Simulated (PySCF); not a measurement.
Excitations are Tamm–Dancoff values on a coarser integration grid.

Cartesian coordinates (Å):
```xyz
6

O      1.1930    -0.1691     0.3910
Si    -0.3962     0.0382     0.0150
H      1.8386    -0.2753    -0.3094
H     -0.9286    -1.1192    -0.7401
H     -0.6042     1.2561    -0.8015
H     -1.1012     0.1677     1.3020
```
Charge 0, multiplicity 1.

Q: Estimate the HOMO–LUMO gap, S1–T1 gap (TDA) and total energy that TPSSh-D3(BJ)/def2-TZVPD // CAM-B3LYP-D3(BJ)/def2-TZVPD (PySCF 2.14.0) returns for this input.

A: 
- HOMO–LUMO gap: 7.45 eV
- S1–T1 gap (TDA): 0.31 eV
- total energy: -367.2226 Ha
